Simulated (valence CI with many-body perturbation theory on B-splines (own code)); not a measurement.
Results of a calculation; reference values are marked as such.
# Rg61+: magnetic and hyperfine properties of the levels

Level of theory: relativistic CI+MBPT: four valence electrons over a frozen Dirac-Fock core [Kr] 4d10, radial functions for each j: 8 s, 8 p, 9 d, 9 f, 6 g, 3 h, 2 i, with the one-electron correlation potential Σ1 (screened to all orders), the two-electron term Σ2, the three-electron term Σ3, Breit, model QED; selected single and double excitations, second order for the rest (own B-spline code, finite nucleus).

No measured spectrum was set against this ion. As an estimate, large intervals hold to a few tenths of a per cent, small ones and those within an open d or f shell to about a per cent. Only levels of the ground parity were solved; by the run's estimate the other parity begins above the list, which can be wrong where configurations are misplaced. The start configuration was taken from a lighter ion of the sequence.

A/g_I is the dipole constant over the nuclear g factor μ/I (μ in nuclear magnetons, uniformly magnetised nucleus), B/Q the quadrupole constant per barn. Both hold the static response of the core; the bare values leave it out. Large factors of s and p1/2 electrons are usually good to 5 to 10 %; those of open d and f shells near neutrality can be off by tens of per cent, and small factors of p3/2, d and f electrons come from cancelling terms and can be off by a factor of two or in sign, in half-filled shells by more. B is blank for J = 1/2, where it vanishes, and for nearly pure S terms. Energies count from the lowest level. Levels with J = 0 are left out.

Levels are named by their leading jj configuration (3d3/2^4 stands for four electrons in 3d with j = 3/2), which in mixed levels can hold well under half, so a name can repeat and another be missing. Letters in brackets count levels of one name in rising energy.

```csv
Level,E (eV),g,A/g_I (MHz),A/g_I bare,B/Q (MHz/b),B/Q bare
(4f5/2^4) J=4,0.000,0.796,28700,28100,-23700,-21400
(4f5/2^4) J=2,7.212,0.848,27700,27700,19300,17400
(4f5/2^3 4f7/2) J=5 [a],37.032,0.948,21900,22200,-16500,-15000
(4f5/2^3 4f7/2) J=4 [a],41.014,0.938,23100,23600,-21100,-18800
(4f5/2^3 4f7/2) J=1 [a],42.997,0.282,54300,51300,4380,3860
(4f5/2^3 4f7/2) J=6 [a],43.773,0.958,21900,22300,298,94.9
(4f5/2^3 4f7/2) J=7,44.549,0.972,21500,22100,16500,14400
(4f5/2^3 4f7/2) J=3 [a],44.939,0.932,23600,24000,-21000,-18600
(4f5/2^3 4f7/2) J=8,45.072,0.983,21100,21800,33200,29100
(4f5/2^3 4f7/2) J=2 [a],45.483,0.786,29900,29400,-9080,-7910
(4f5/2^3 4f7/2) J=3 [b],46.520,1.071,16400,17400,23800,21200
(4f5/2^3 4f7/2) J=2 [b],48.460,1.262,8500,10800,-9720,-9160
(4f5/2^3 4f7/2) J=5 [b],51.156,1.033,18500,19400,5490,4300
(4f5/2^3 4f7/2) J=4 [b],55.558,1.093,15800,17000,29600,26100
(4f5/2^3 4f7/2) J=1 [b],59.162,1.490,-4780,-1810,7810,6860
(4f5/2^3 4f7/2) J=6 [b],62.858,1.030,19000,19900,34400,30200
(4f5/2^3 4f7/2) J=4 [c],62.984,1.054,17700,18700,10800,9470
(4f5/2^3 4f7/2) J=3 [c],67.268,1.112,14700,16000,5740,4880
(4f5/2^3 4f7/2) J=5 [c],67.288,1.069,17600,18800,54300,48400
(4f5/2^3 4f7/2) J=2 [c],67.519,1.212,9310,11000,25100,22400
(4f5/2^2 4f7/2^2) J=6 [a],77.846,1.022,18200,18900,-9260,-8430
(4f5/2^2 4f7/2^2) J=7 [a],81.763,1.041,17900,18800,3330,2680
(4f5/2^2 4f7/2^2) J=8 [a],83.249,1.050,17800,18800,16700,14300
(4f5/2^2 4f7/2^2) J=4 [a],84.244,0.992,20700,21400,-20500,-18000
(4f5/2^2 4f7/2^2) J=5 [a],84.371,1.078,15700,16700,-8440,-7850
(4f5/2^2 4f7/2^2) J=2 [a],85.467,0.978,20900,21400,3470,2880
(4f5/2^2 4f7/2^2) J=3 [a],86.012,0.961,21500,21900,-15500,-13800
(4f5/2^2 4f7/2^2) J=1 [a],87.472,1.000,20400,21200,-2790,-2590
(4f5/2^2 4f7/2^2) J=9,87.778,1.027,18700,19500,47000,41700
(4f5/2^2 4f7/2^2) J=2 [b],87.787,1.323,3930,6180,3170,2810
(4f5/2^2 4f7/2^2) J=8 [b],88.620,1.007,19500,20200,25100,22500
(4f5/2^2 4f7/2^2) J=4 [b],89.222,1.201,9810,11400,6530,5290
(4f5/2^2 4f7/2^2) J=6 [b],90.531,1.022,18900,19800,145,107
(4f5/2^2 4f7/2^2) J=5 [b],90.684,1.024,19300,20200,-6170,-5500
(4f5/2^2 4f7/2^2) J=2 [c],90.863,0.720,34000,33400,1700,1840
(4f5/2^2 4f7/2^2) J=4 [c],91.036,1.091,14400,15300,17900,16000
(4f5/2^2 4f7/2^2) J=3 [b],91.996,1.155,11700,13000,11800,10500
(4f5/2^2 4f7/2^2) J=7 [b],92.039,1.027,19100,20000,15300,13600
```

Time and hardware: the calculation behind this took 3.9 min of wall time on one thread of Arm Neoverse V1. The host was shared with other jobs, which can slow a run.
